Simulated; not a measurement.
HBF, charge +1, singlet, at a GFN2-xTB geometry (a state made from the parent by changing its charge); PBE0/cc-pVDZ.

The input:
Input:
```yaml
crystal:
  periodic: [false, false, false]
  atoms:
    - {symbol: B, position_ang: [-0.00000000, -0.00000000, -0.64034444]}
    - {symbol: F, position_ang: [0.00000000, 0.00000000, 0.55728829]}
    - {symbol: H, position_ang: [-0.00000000, -0.00000000, -1.81387242]}
basis:
  gaussian:
    orbitals: cc-pVDZ
    occupation: {up: {"A1": 5, "B1": 1, "B2": 1}, down: {"A1": 5, "B1": 1, "B2": 1}}
hamiltonian:
  xc: pbe0
total_charge: 1
```

Output, abridged:

```
Functional definition: PBE0
348 factors; their error is unknown
mean field evaluation 1: about -3387.4252 eV, gradient 7.7e1 eV
mean field evaluation 2: about -3394.9361 eV, gradient 2.2e1 eV
mean field evaluation 4: about -3396.5870 eV, gradient 2.0e-1 eV
mean field evaluation 8: about -3396.5823 eV, gradient 6.3e-6 eV
mean field -3396.58231000 eV, -124.8220976064 hartree, gradient 6.3e-6 eV, S^2 0.000000; 0 other end points of the search recorded, 0 dependent functions left out
reference -3396.58232732 eV, -124.8220982430 hartree; 7, 7 occupied and 26, 26 virtual orbitals, 348 factors
Total energy: -3396.58232732 eV, -124.8220982430 hartree
```
